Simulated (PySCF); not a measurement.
Ions at one geometry of [Lr(OH)2]+

PySCF 2.14.0, RKS PBE0, Lr Stuttgart RSC 1997 with ECP60, O def2-SVP, H def2-SVP; non-relativistic Hamiltonian with scalar-relativistic core potentials where named; density fitting; no spin-orbit coupling; singlets restricted, open shells unrestricted. The geometry is relaxed for charge +1, singlet, vacuum:

```xyz
5

Lr    0.0000    0.0000   -0.5589
O     1.5885   -0.0355    0.5427
H     2.2023   -0.0494    1.2812
O    -1.5885    0.0355    0.5427
H    -2.2023    0.0494    1.2812
```

Energies count from the relaxed state; an electron taken off or put on is at rest in vacuum. Charges and spins are Mulliken's.

```json
{"state": "charge +1, singlet, vacuum", "energy (eV)": "0.00", "spin squared": "0.00", "charge on Lr1 (e)": "1.35", "spin on Lr1 (e)": "0.00", "dipole about the centre of mass (D)": "1.91"}
{"state": "charge 0, doublet, vacuum", "energy (eV)": "-6.14", "spin squared": "0.75", "charge on Lr1 (e)": "0.50", "spin on Lr1 (e)": "1.00", "dipole about the centre of mass (D)": "0.32"}
```

Task: What does the state charge +2, doublet, vacuum give?

Result: energy (eV) 16.09, spin squared 0.77, charge on Lr1 (e) 1.76, spin on Lr1 (e) -0.09, dipole about the centre of mass (D) 1.44.

With an electron taken off (doublet) the charges change, summed by element, by Lr +0.41 e, O +0.45 e, H +0.14 e. The vertical ionisation energy is 16.09 eV, against −ε(HOMO) = 13.74 eV of the relaxed state. The level lies 2.3 eV too high, as is usual for semilocal functionals and global hybrids, which keep a self-interaction error.

With an electron put on (doublet) the charges change, summed by element, by Lr -0.85 e, O -0.04 e, H -0.11 e. The vertical electron affinity is 6.14 eV, against −ε(LUMO) = 7.88 eV of the relaxed state.

Open shells may have lower solutions than those found.

No other spin state of this charge was computed.

Cost: 5 timed runs behind this (inputs of 5 atoms) took 4.8 s to 1.8 min of wall time each (median 27 s), on 2 threads of Arm Neoverse V1. The hosts were shared, so the times are rough.
